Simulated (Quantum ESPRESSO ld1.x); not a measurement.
All-electron atom: Cf+ in [Rn] 5f10 7s1. Method: scalar-relativistic Kohn-Sham, LDA (Slater exchange, VWN5 correlation), spin-polarised, spherical densities, point nucleus; open shells are filled with parallel spins first; computed with ld1.x of Quantum ESPRESSO 7.5.

Normalised radial functions P(r) = r R(r), r in bohr:

| r | 7s up | 5f down | 6d up |
|---|---|---|---|
| 0.000601 | 0.0204 | 0.0000 | 0.0000 |
| 0.0008276 | 0.0247 | 0.0000 | 0.0000 |
| 0.001131 | 0.0295 | 0.0000 | 0.0000 |
| 0.001557 | 0.0349 | 0.0000 | 0.0000 |
| 0.002144 | 0.0402 | 0.0000 | 0.0001 |
| 0.002953 | 0.0448 | 0.0000 | 0.0001 |
| 0.004067 | 0.0473 | 0.0000 | 0.0003 |
| 0.005555 | 0.0459 | 0.0000 | 0.0007 |
| 0.007651 | 0.0379 | 0.0001 | 0.0017 |
| 0.01054 | 0.0209 | 0.0002 | 0.0038 |
| 0.01451 | -0.0060 | 0.0007 | 0.0082 |
| 0.01982 | -0.0380 | 0.0022 | 0.0167 |
| 0.0273 | -0.0649 | 0.0063 | 0.0328 |
| 0.03759 | -0.0653 | 0.0175 | 0.0587 |
| 0.05177 | -0.0213 | 0.0450 | 0.0921 |
| 0.07129 | 0.0547 | 0.1050 | 0.1179 |
| 0.0974 | 0.0978 | 0.2113 | 0.1048 |
| 0.1341 | 0.0361 | 0.3646 | 0.0221 |
| 0.1847 | -0.0970 | 0.4948 | -0.1058 |
| 0.2544 | -0.1165 | 0.4597 | -0.1642 |
| 0.3475 | 0.0574 | 0.1527 | -0.0489 |
| 0.4786 | 0.1906 | -0.3763 | 0.1726 |
| 0.659 | 0.0156 | -0.8397 | 0.2481 |
| 0.9076 | -0.2614 | -0.9780 | 0.0403 |
| 1.25 | -0.2283 | -0.8115 | -0.3020 |
| 1.708 | 0.1290 | -0.5420 | -0.5478 |
| 2.351 | 0.5081 | -0.2999 | -0.6159 |
| 3.238 | 0.6191 | -0.1391 | -0.5226 |
| 4.459 | 0.4421 | -0.0521 | -0.3370 |
| 6.092 | 0.1904 | -0.0147 | -0.1546 |
| 8.39 | 0.0425 | -0.0025 | -0.0426 |
| 11.55 | 0.0042 | -0.0002 | -0.0061 |

7s up: eigenvalue -10.030 eV, 6 radial nodes at r = 0.0136, 0.0570, 0.147, 0.320, 0.670, 1.55 bohr, <r> = 3.50 bohr, 90 % of the charge inside 5.05 bohr. 5f down: eigenvalue -9.667 eV, 1 radial node at r = 0.384 bohr, <r> = 1.21 bohr, 90 % of the charge inside 1.98 bohr. 6d up (empty): eigenvalue -7.127 eV, 3 radial nodes at r = 0.142, 0.374, 0.944 bohr, <r> = 2.96 bohr, 90 % of the charge inside 4.63 bohr.

The calculation behind this took 1.3 s of wall time on one thread of Intel Xeon at 2.6 GHz. The host was shared, so the time is rough.
